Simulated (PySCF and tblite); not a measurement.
Results of a calculation; reference values are marked as such.
C5H4O2, numbered as in [O:1]=[CH:2][c:3]1[cH:4][cH:5][cH:6][o:7]1. Free energies: PBE0-D3(BJ)/def2-TZVP on PBE0-D3(BJ)/def2-SVP structures plus GFN2-xTB thermal terms, symmetry and mirror images included. Conformers within 4 kcal/mol (GFN2-xTB free energy) were kept, 5 at most. GIAO shieldings: PBE0/pcSseg-1. Shifts are against TMS (¹H), TMS (¹³C) at the same level. Run with PySCF (density fitting) and tblite.

Torsions listed: O1–C2–C3–O7.

| conformer | shape | point group | mirror pair | ΔE(DFT) | Δ(G−E) at 260 K | δ C4 (ppm) |
| --- | --- | --- | --- | --- | --- | --- |
| 1 | 180° | Cs | no | 0.00 | 0.00 | 121.3 |
| 2 | 1° | Cs | no | 0.48 | 0.00 | 127.5 |

Energies in kcal/mol; the thermal term leaves out symmetry numbers and mirror images.

(1) Work out the weights at 260 K and the ¹³C shift of C4 under fast exchange.

Answers

(1) RT = 0.517 kcal/mol. Each conformer gets RT ln(σ/g), with σ the rotational symmetry number and g = 2 for a mirror pair: 1: σ = 1, g = 1, G = 0.00 + 0.00 + 0.00 = 0.00, 0.00 above the lowest, exp(−ΔG/RT) = 1.000; 2: σ = 1, g = 1, G = 0.48 + 0.00 + 0.00 = 0.48, 0.48 above the lowest, exp(−ΔG/RT) = 0.393. The sum is 1.393, so the weights are 71.8, 28.2 %. The averaged shift is 123.0 ppm. At 298.15 K it is 123.2 ppm. At 298.15 K the leading conformer alone gives 121.3 ppm and bare DFT energies give 123.2 ppm.

Time and hardware: the run behind this (11 atoms in its input) took 46 s on one thread of Arm Neoverse V2. The host was shared with other jobs, which can slow a run.
